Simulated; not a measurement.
Reactions of AlClH$_{4}$O$_{2}$Si, SMILES `[OH][Al]([Cl])[O][SiH3]`.

Program: an electronic-structure code. Geometries: PBE0-D4/def2-TZVP. ΔE: electronic, gas phase. CCSD(T)/CBS adds triple-zeta CCSD(T) − MP2 to the extrapolated MP2 energy (def2 sets, frozen cores). This one scheme is used for every species, atoms too. Functionals use def2-TZVPP. No spin–orbit coupling; open shells (•) take unrestricted orbitals. Spin–orbit coupling would lower the free atoms: a little for Cl. For Br outer-core shells are correlated without core-valence functions, so the limit isn't a true one: a few kJ/mol of doubt a bond, and 10 to 20 or more in all where bonds break to atoms. Scalar relativity is left out up to krypton. Each species was taken in one conformer, which may not be the lowest.

```tsv
reaction	CCSD/CBS(def2) (kJ/mol)	PBE-D4 (kJ/mol)	B2PLYP (kJ/mol)
`[OH][Al]([Cl])[O][SiH3]` + HBr → `[OH][Al]([Cl])[Br]` + silanol	0	-8	3
`[OH][Al]([Cl])[O][SiH3]` + H₂O → `[OH][Al]([OH])[Cl]` + silanol	26	17	21
`[OH][Al]([Cl])[O][SiH3]` + H₂S → `[OH][Al]([SH])[O][SiH3]` + HCl	50	42	50
`[OH][Al]([Cl])[O][SiH3]` + `FC(Cl)(Cl)Br` → `[OH][Al]([Br])[O][SiH3]` + `FC(Cl)(Cl)Cl`	1	2	3
`[OH][Al]([Cl])[O][SiH3]` + H₂S → `[SiH3][O][Al]([SH])[Cl]` + H₂O	21	13	26
`[OH][Al]([Cl])[O][SiH3]` + H–F → `[OH][Al]([F])[Cl]` + silanol	-20	-26	-25
`[OH][Al]([Cl])[O][SiH3]` + `[CH3][Al]([NH2])[CH]=O` → `[CH3][Al]([Cl])[O][SiH3]` + `[NH2][Al]([OH])[CH]=O`	-11	-13	-12
`[OH][Al]([Cl])[O][SiH3]` + `C[Si](O)(Cl)Br` → `[SiH3][O][Al]([Cl])[Cl]` + `C[Si](O)(O)Br`	-33	-27	-32
`[OH][Al]([Cl])[O][SiH3]` → `[OH][Al][O][SiH3]`• + Cl•	501	487	488
`[OH][Al]([Cl])[O][SiH3]` + CH₃OH → `C[O][Al]([OH])[O][SiH3]` + HCl	30	31	27
```

**Question.** Give the CCSD(T)/CBS values in the same order. (An estimate is asked.)

**Answer.** The calculation gave: -1, 26, 48, 1, 18, -20, -11, -32, 508, 30 kJ/mol.

Largest T1 diagnostic: 0.015, for `[OH][Al][O][SiH3]`•.

Wall-clock times of runs on species here (2 to 13 atoms): PBE-D4/def2-TZVPP single point (24 runs), 0.2 to 5 s each on 2 to 4 threads, plus one NVIDIA H100 GPU for one of the runs; PBE0-D4/def2-TZVP vibrational analysis (23 runs), 0.8 s to 5.1 min each on 2 to 4 threads, plus one NVIDIA H100 GPU for 3 of the runs. They ran on various AMD EPYC, Arm Neoverse and Intel Xeon processors (where recorded). Some hosts and some GPUs were shared with other jobs. The program was a development build.
